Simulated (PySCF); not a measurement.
C₄H₈BN, SMILES CB1C=N[C@H]1C. Heavy atoms are numbered as in [CH3:1][B:2]1[CH:3]=[N:4][C@H:5]1[CH3:6]. Hydrogens are named by the atom that carries them.

Coordinates come from a PBE0-D3(BJ)/def2-SVP optimisation. The structure was generated by enumeration; whether it is a known compound was not checked.

These are PBE/pcSseg-1 (PySCF) values and carry that method's errors.

GIAO shieldings, no solvent; atoms alike by connectivity are averaged. δ = σ(ref) − σ: ¹³C against TMS (σ = 182.0 ppm); ¹¹B against BF3 (σ = 83.9 ppm); ¹⁵N against NH3 (σ = 267.0 ppm); ¹H against TMS (σ = 31.49 ppm), references at their B3LYP-D3(BJ)/def2-TZVP geometries, non-relativistic.

| atoms | nucleus | count | δ (ppm) |
|---|---|---|---|
| C3 (CH) | ¹³C | 1 | 218.5 |
| C5 (CH) | ¹³C | 1 | ? |
| C6 (CH3) | ¹³C | 1 | ? |
| C1 (CH3) | ¹³C | 1 | ? |
| B2 | ¹¹B | 1 | ? |
| N4 | ¹⁵N | 1 | 447.5 |
| H on C3 | ¹H | 1 | 9.88 |
| H on C5 | ¹H | 1 | 4.35 |
| H on C6 | ¹H | 3 | 1.63 |
| H on C1 | ¹H | 3 | ? |

Q: What belongs in the gaps? (An estimate is asked for; the answer gives what the named calculation found.)

A: 
- C1 (CH3), δ (ppm): 0.9
- C6 (CH3), δ (ppm): 19.4
- B2, δ (ppm): 16.9
- H on C1, δ (ppm): 0.75
- C5 (CH), δ (ppm): 76.5
